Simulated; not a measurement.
Cm I, 96 electrons, occupied as [Hg] 5f7 6p4 6d1 7s2 6f2 (not the ground configuration).

All-electron calculation, non-relativistic Kohn-Sham, SCAN, spin-unpolarised, spherical densities, point nucleus; meta-GGA in the generalised Kohn-Sham scheme; relativity is left out, which matters for an element this heavy. Program: a radial shooting solver on a logarithmic mesh with Libxc functionals.

Energy parts (hartree):
| part | energy |
|---|---|
| total | -28396.1768 |
| kinetic | 28390.7380 |
| electron-nucleus | -67300.7570 |
| Hartree | 10981.3411 |
| exchange-correlation | -467.4989 |

Orbitals (lengths in bohr, moments of r in powers of bohr; r(max) is where P^2 peaks):
orbital  occ.  eigenvalue (hartree)   r(max)      <r^2>       <r^4>
1s          2             -4037.569  0.01046  0.0003313   2.763e-07
2s          2             -707.8587  0.05646   0.005066  0.00004288
2p          6             -685.7178  0.04372   0.003717  0.00002652
3s          2             -181.9047   0.1521    0.03031    0.001360
3p          6             -170.8886   0.1424    0.02762    0.001177
3d         10             -150.3505   0.1111    0.02085   0.0007464
4s          2             -47.71135   0.3298     0.1338     0.02532
4p          6             -42.51822   0.3263     0.1339     0.02588
4d         10             -32.86608   0.3135     0.1317     0.02640
4f         14             -19.53477   0.2640     0.1209     0.02536
5s          2             -11.03149   0.6720     0.5543      0.4282
5p          6              -8.95939   0.6900     0.6006      0.5119
5d         10              -5.31856   0.7337     0.7344      0.8054
5f          7              -1.11929   0.8708      1.408       3.677
6s          2              -2.01528    1.416      2.651       9.983
6p          4              -1.41056    1.543      3.266       15.58
6d          1              -0.52605    1.937      6.045       58.53
6f          2              -0.01793    7.794      112.3       22550
7s          2              -0.37490    3.301      14.37       292.6

The highest occupied level is 6f at -0.488 eV. Virial ratio -V/T = 2.00019. Summed over all electrons, <r^2> = 304.3 bohr^2, which gives a Langevin (diamagnetic) susceptibility term of -241 x 10^-6 cm^3/mol. The density falls to 0.001 e/bohr^3 at r = 5.30 bohr. The electron density at the nucleus is 6.396e+05 e/bohr^3.

Time and hardware: the run behind this needed 0.2 s of wall time on one thread (processor not recorded).
